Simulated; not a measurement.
Frontier orbitals of C₅H₆N₂, SMILES `Nc1cccnc1`.

The species carries charge 0 and has multiplicity 1. The structure was optimised at the PBE0-D4/def2-TZVP level. It is one conformer, not always the lowest. Basis def2-TZVPP, the Gaussian-basis code of the program.

A caution on the coupled-cluster cation, which keeps the state that its UHF reference found: spin contamination of the cation.

```json
{"functional": "PBE", "HOMO (eV)": "-5.25", "LUMO (eV)": "-1.49", "gap (eV)": "3.76"}
{"functional": "PBE0", "HOMO (eV)": "-6.27", "LUMO (eV)": "-0.59", "gap (eV)": "5.68"}
{"functional": "ωB97M-V", "HOMO (eV)": "-8.33", "LUMO (eV)": "1.45", "gap (eV)": "9.78"}
```

Task: What is the vertical ionisation energy at frozen-core CCSD(T)/CBS(def2)? (An estimate is asked.)

Result: Computed: 8.51 eV (T1 of the cation 0.034).

From PBE to PBE0 the HOMO moves by −1.01 eV and the LUMO by +0.90 eV, and with ωB97M-V by −3.07 and +2.95 eV, so the gap grows from 3.76 to 9.78 eV with exact exchange. A positive LUMO is unbound and depends on the basis. −ε(HOMO) differs from that ionisation energy by −3.26 eV with PBE and −0.19 eV with ωB97M-V.

Wall times of runs on this molecule (13 atoms): PBE0-D4/def2-TZVPP single point, 4 s; CCSD(T)/def2-TZVPP single point, 7 s; B97M-V/def2-TZVPP single point, 9.5 s; PBE0-D4/def2-TZVP vibrational analysis, 1.8 min. They ran on one NVIDIA H100 GPU, with 2 threads of AMD EPYC 7R13. The hosts and some GPUs were shared, so the times are rough. The program was a development build.
